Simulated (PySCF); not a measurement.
SMILES [Si](C)(N(C)C)([N]C)C (C5H15N2Si), doublet (GFN2-xTB optimised geometry):

```
23

C     -0.969    -0.826    -2.594
N     -1.020    -0.945    -1.194
Si    -0.372     0.049     0.000
C     -0.914     1.883     0.000
C      1.557     0.049     0.000
N     -0.964    -0.671     1.478
C     -0.894     0.007     2.736
C     -1.065    -2.094     1.594
H     -1.551    -1.636    -3.043
H     -1.375     0.131    -2.944
H      0.061    -0.890    -2.971
H     -0.828     2.285    -1.004
H     -0.307     2.505     0.650
H     -1.951     1.982     0.305
H      1.946     0.579    -0.863
H      1.932    -0.969    -0.036
H      1.951     0.522     0.894
H      0.009    -0.271     3.296
H     -0.889     1.081     2.579
H     -1.760    -0.255     3.353
H     -0.146    -2.536     1.999
H     -1.890    -2.358     2.263
H     -1.248    -2.505     0.606
```

Method: unrestricted PBE0/def2-SVP (PySCF 2.14.0).

Question: What are the frontier orbital energies (α orbitals alone; a β orbital can be the lowest empty one) and the dipole moment?

Answer: HOMO-2 -7.46 eV, HOMO-1 -7.14 eV, HOMO -5.68 eV, LUMO 1.37 eV, LUMO+1 2.21 eV; dipole moment 1.51 D.

Meta-Löwdin charges at PBE0/def2-SVP: C1 -0.19, N2 -0.41, Si3 1.02, C4 -0.57, C5 -0.57, N6 -0.43, C7 -0.19, C8 -0.19, H9 0.10, H10 0.10, H11 0.12, H12 0.11, H13 0.12, H14 0.12, H15 0.11, H16 0.11, H17 0.12, H18 0.07, H19 0.10, H20 0.09, H21 0.07, H22 0.09, H23 0.11.
